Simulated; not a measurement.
The nuclear charge of the actinium ion Ac+ is varied continuously with 88 electrons held in [Rn] 7s2. All-electron calculation, Dirac Kohn-Sham, LDA (Slater exchange, Perdew-Wang correlation), spin-unpolarised, spherical densities, point nucleus. Program: a radial shooting solver on a logarithmic mesh with Libxc functionals. By the Hellmann-Feynman theorem dE/dZ = E(electron-nucleus)/Z, the electronic potential at the nucleus.

Z	E (hartree)	E(electron-nucleus)/Z (hartree)	HOMO	e(HOMO) (eV)	<r> HOMO (bohr)
88	-25037.3861	-728.241	7s1/2	-3.418	4.686
88.2	-25183.3166	-731.066	7s1/2	-4.503	4.487
88.4	-25329.8128	-733.897	7s1/2	-5.653	4.315
88.6	-25476.8759	-736.735	7s1/2	-6.865	4.165
88.8	-25624.5074	-739.581	7s1/2	-8.133	4.032
89	-25772.7089	-742.434	7s1/2	-9.456	3.912
89.2	-25921.4817	-745.295	7s1/2	-10.831	3.804
89.4	-26070.8275	-748.164	7s1/2	-12.255	3.704
89.6	-26220.7479	-751.041	7s1/2	-13.726	3.613
89.8	-26371.2444	-753.926	7s1/2	-15.244	3.529
90	-26522.3187	-756.819	7s1/2	-16.808	3.450

The central difference of E at Z = 89 is -742.436 hartree, to compare with the third column; the second derivative is -14.3 hartree.

Cost: 11 timed runs behind this took 0.18 s of wall time each, on one thread (processor not recorded).
